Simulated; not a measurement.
Results of a calculation; reference values are marked as such.
Bh, 107 electrons, occupied as [Rn] 5f13 6d6 7s2 (not the ground configuration). Level of theory: scalar-relativistic Kohn-Sham, SCAN, spin-polarised, spherical densities, finite nucleus; open shells are filled with parallel spins first (spin-orbit coupling, left out, can overturn this in heavy ions); meta-GGA in the generalised Kohn-Sham scheme; Fermi nuclear charge, rms radius 5.97 fm (estimated from 0.836 A^(1/3) + 0.57 fm) (a radial shooting solver on a logarithmic mesh with Libxc functionals).

Normalised radial functions P(r) = r R(r), r in bohr:

r            5f up    7s up
0.0006412   0.0000   0.0325
0.0007524   0.0000   0.0354
0.000883    0.0000   0.0384
0.001028    0.0000   0.0414
0.001206    0.0000   0.0446
0.001416    0.0000   0.0478
0.001648    0.0000   0.0507
0.001934    0.0000   0.0535
0.002269    0.0000   0.0560
0.002642    0.0000   0.0578
0.0031      0.0000   0.0589
0.003638    0.0000   0.0590
0.004236    0.0000   0.0578
0.004971    0.0000   0.0548
0.005833    0.0001   0.0496
0.006791    0.0001   0.0425
0.007969    0.0002   0.0323
0.009352    0.0003   0.0192
0.01089     0.0006   0.0042
0.01278     0.0010  -0.0140
0.01499     0.0017  -0.0336
0.01745     0.0029  -0.0521
0.02048     0.0050  -0.0692
0.02404     0.0085  -0.0811
0.02798     0.0140  -0.0845
0.03284     0.0231  -0.0768
0.03853     0.0375  -0.0553
0.04486     0.0584  -0.0223
0.05264     0.0908   0.0223
0.06178     0.1374   0.0687
0.07192     0.1976   0.1037
0.0844      0.2794   0.1178
0.09904     0.3782   0.0976
0.1153      0.4811   0.0445
0.1353      0.5855  -0.0362
0.1588      0.6625  -0.1157
0.1848      0.6836  -0.1583
0.2169      0.6229  -0.1411
0.2546      0.4579  -0.0548
0.2963      0.2025   0.0663
0.3478     -0.1488   0.1823
0.4081     -0.5297   0.2239
0.4751     -0.8598   0.1626
0.5575     -1.1115   0.0071
0.6543     -1.2207  -0.1773
0.7617     -1.1932  -0.3074
0.8939     -1.0557  -0.3347
1.049      -0.8519  -0.2278
1.221      -0.6409  -0.0276
1.433      -0.4370   0.2276
1.682      -0.2732   0.4620
1.958      -0.1606   0.6188
2.297      -0.0834   0.6906
2.696      -0.0388   0.6704
3.139      -0.0167   0.5864
3.683      -0.0062   0.4557
4.322      -0.0020   0.3142
5.032      -0.0006   0.1972
5.905      -0.0001   0.1066
6.929      0.0000   0.0500
8.067      0.0000   0.0211
9.467      0.0000   0.0072

5f up: eigenvalue -42.430 eV, 1 radial node at r = 0.326 bohr, <r> = 0.817 bohr, 90 % of the charge inside 1.25 bohr. 7s up: eigenvalue -8.242 eV, 6 radial nodes at r = 0.0113, 0.0487, 0.126, 0.273, 0.561, 1.24 bohr, <r> = 2.80 bohr, 90 % of the charge inside 4.09 bohr.

Timing: the run behind this needed 0.44 s (wall time) on one thread (processor not recorded).
